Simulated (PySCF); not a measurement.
Isomers of C4H9ClO3Si, mass 168.001 u with the commonest isotopes. Method: PBE0/pcSseg-1 in PySCF (dipole) on a GFN2-xTB geometry, gas phase. One conformer each, none proved a minimum here; rigid rotors.

Task: Order these by out-of-plane moment Σ m c² = (Ia + Ib − Ic)/2, smallest first.
A. `[CH3:1][O:2][C@@:3]1([CH3:4])[CH2:5][O:6][Si@@H:7]([Cl:8])[O:9]1` with C1–O2–C3–C4 64°, O2–C3–C5–O6 100°, C3–C5–O6–Si7 15°, C5–O6–Si7–Cl8 -127°, O6–Si7–O9–C3 -4°
B. `[CH3:1][C@@H:2]([O:3][CH:4]=[O:5])[Si@H:6]([OH:7])[CH2:8][Cl:9]` with C1–C2–O3–C4 101°, C2–O3–C4–O5 4°, C1–C2–Si6–O7 80°, C2–Si6–O7–H -164°, C2–Si6–C8–Cl9 145°
C. `[CH3:1][O:2][Si:3]1([Cl:4])[CH2:5][O:6][CH2:7][O:8][CH2:9]1` with C1–O2–Si3–Cl4 53°, O2–Si3–C5–O6 84°, Si3–C5–O6–C7 54°, C5–O6–C7–O8 -74°, O6–C7–O8–C9 76°
D. `[CH3:1][O:2][C@@H:3]1[C@@H:4]([Cl:5])[C@H:6]1[O:7][SiH2:8][OH:9]` with C1–O2–C3–C4 154°, C4–C6–O7–Si8 -82°, C6–O7–Si8–O9 51°, O7–Si8–O9–H 39°
E. `[CH3:1][O:2][C@@H:3]1[CH2:4][O:5][CH2:6][Si@@H:7]([Cl:8])[O:9]1` with C1–O2–C3–C4 -173°, O2–C3–C4–O5 -164°, C3–C4–O5–C6 79°, C4–O5–C6–Si7 -51°, O5–C6–Si7–Cl8 -112°
F. `[CH3:1][C@@H:2]([O:3][CH:4]=[O:5])[Si@@H:6]([OH:7])[CH2:8][Cl:9]` with C1–C2–O3–C4 103°, C2–O3–C4–O5 4°, C1–C2–Si6–O7 74°, C2–Si6–O7–H 162°, C2–Si6–C8–Cl9 -144°

Result: D (28.66 u·Å²), E (33.74 u·Å²), F (41.05 u·Å²), A (72.05 u·Å²), B (77.22 u·Å²), C (118.50 u·Å²).

Task: Order these by radius of gyration √(Σ m r²/M), largest first.
A. `[CH3:1][O:2][C@@H:3]1[CH2:4][O:5][CH2:6][Si@@H:7]([Cl:8])[O:9]1` with C1–O2–C3–C4 -173°, O2–C3–C4–O5 -164°, C3–C4–O5–C6 79°, C4–O5–C6–Si7 -51°, O5–C6–Si7–Cl8 -112°
B. `[CH3:1][O:2][C@@H:3]1[C@@H:4]([Cl:5])[C@H:6]1[O:7][SiH2:8][OH:9]` with C1–O2–C3–C4 154°, C4–C6–O7–Si8 -82°, C6–O7–Si8–O9 51°, O7–Si8–O9–H 39°
C. `[CH3:1][C@@H:2]([O:3][CH:4]=[O:5])[Si@H:6]([OH:7])[CH2:8][Cl:9]` with C1–C2–O3–C4 101°, C2–O3–C4–O5 4°, C1–C2–Si6–O7 80°, C2–Si6–O7–H -164°, C2–Si6–C8–Cl9 145°
D. `[CH3:1][O:2][Si:3]1([Cl:4])[CH2:5][O:6][CH2:7][O:8][CH2:9]1` with C1–O2–Si3–Cl4 53°, O2–Si3–C5–O6 84°, Si3–C5–O6–C7 54°, C5–O6–C7–O8 -74°, O6–C7–O8–C9 76°

Result: B (2.370 Å), C (2.289 Å), A (2.241 Å), D (2.140 Å).

Task: Order these by rotational constant C, largest first.
A. `[CH3:1][O:2][C@@:3]1([CH3:4])[CH2:5][O:6][Si@@H:7]([Cl:8])[O:9]1` with C1–O2–C3–C4 64°, O2–C3–C5–O6 100°, C3–C5–O6–Si7 15°, C5–O6–Si7–Cl8 -127°, O6–Si7–O9–C3 -4°
B. `[CH3:1][C@@H:2]([O:3][CH:4]=[O:5])[Si@@H:6]([OH:7])[CH2:8][Cl:9]` with C1–C2–O3–C4 103°, C2–O3–C4–O5 4°, C1–C2–Si6–O7 74°, C2–Si6–O7–H 162°, C2–Si6–C8–Cl9 -144°
C. `[CH3:1][O:2][C@@H:3]1[CH2:4][O:5][CH2:6][Si@@H:7]([Cl:8])[O:9]1` with C1–O2–C3–C4 -173°, O2–C3–C4–O5 -164°, C3–C4–O5–C6 79°, C4–O5–C6–Si7 -51°, O5–C6–Si7–Cl8 -112°
D. `[CH3:1][O:2][Si:3]1([Cl:4])[CH2:5][O:6][CH2:7][O:8][CH2:9]1` with C1–O2–Si3–Cl4 53°, O2–Si3–C5–O6 84°, Si3–C5–O6–C7 54°, C5–O6–C7–O8 -74°, O6–C7–O8–C9 76°
E. `[CH3:1][O:2][C@@H:3]1[C@@H:4]([Cl:5])[C@H:6]1[O:7][SiH2:8][OH:9]` with C1–O2–C3–C4 154°, C4–C6–O7–Si8 -82°, C6–O7–Si8–O9 51°, O7–Si8–O9–H 39°

Result: D (776.3 MHz), A (739.1 MHz), C (623.8 MHz), B (594.7 MHz), E (552.1 MHz).

```
                           SMILES  point group  Ia (u·Å²)  Ib (u·Å²)  Ic (u·Å²)      κ  μa (D)  μb (D)  μc (D)
        CO[C@@H]1COC[Si@@H](Cl)O1           C1     290.15     587.43     810.10  -0.58    1.10    0.14    0.81
                CO[Si]1(Cl)COCOC1           C1     308.30     579.75     651.04  -0.78    1.23    0.16    0.88
CO[C@@H]1[C@@H](Cl)[C@H]1O[SiH2]O           C1     287.58     685.07     915.34  -0.69    1.62    1.05    0.03
        C[C@@H](OC=O)[Si@H](O)CCl           C1     255.75     702.05     803.36  -0.87    2.53    0.32    1.01
       C[C@@H](OC=O)[Si@@H](O)CCl           C1     259.30     672.57     849.78  -0.77    2.44    0.34    1.09
       CO[C@@]1(C)CO[Si@@H](Cl)O1           C1     253.74     574.13     683.78  -0.77    2.02    0.31    1.17
```

Timing: 6 timed runs behind this (PBE0/pcSseg-1 NMR shielding; inputs of 18 atoms) took 33 to 75 s of wall time each (median 50 s), on one thread of Intel Xeon 6975P-C or Intel Xeon at 2.7 GHz. The hosts were shared with other jobs, which can slow a run.
